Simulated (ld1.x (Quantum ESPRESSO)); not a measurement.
## Pseudopotential generation for Li: ultrasoft, PBEsol, scalar-relativistic.

ld1.x (Quantum ESPRESSO) 7.5 input, shortened:

```
&input
   title='Li', zed=3., rel=1, dft='PBESOL', iswitch=3,
   config='[He] 2s1 2p0 3d-2'
 /
 &inputp
   pseudotype=3, tm=.true., lloc=-1, rcloc=3.65,
   nlcc=.false.,
   which_augfun='PSQ', rmatch_augfun_nc=.true.
 /
6
1S  1  0   2.00   0.00  1.00  1.15  0.0
2S  2  0   1.00   0.00  1.00  1.15  0.0
2P  2  1   0.00   0.00  4.35  4.65  0.0
2P  2  1   0.00   2.20  4.35  4.65  0.0
3D  3  2  -2.00  -0.15  2.60  3.60  0.0
3D  3  2  -2.00   2.10  2.60  3.60  0.0
 &test
   configts(1)='1s2 2s1 2p0'
 /
```

Calculated quality:

* Cutoffs needed: 50 Ry and 70 Ry (the cutoffs (Ry, on a coarse ladder) from which the occupation-weighted sum of valence levels, in a spherical-Bessel basis at the reference potential, stays within 10 and 1 mRy of its value at 400 Ry)
* Ghost test: no extra level below or beside the all-electron valence levels (s, p, d, f tested) (spherical-Bessel basis up to 400 Ry, 20 bohr box)
* Configuration tests: 3 of 4 tests not solved or not reliable; not counted: 1s2 2s0.5 2p0 (pseudo-atom not self-consistent, printed error -80.6 eV); 1s2 2s0 2p1 (solver errors, printed error -87.5 eV); 1s1 2s1 2p0 (solver errors, printed error -50.5 eV)
* Lowest eigenvalue of the overlap operator: 0.65 (s channel)
* Density cutoff estimated by the generator: 293 Ry

Generation and tests took about 1.5 s on one core of a shared server CPU.
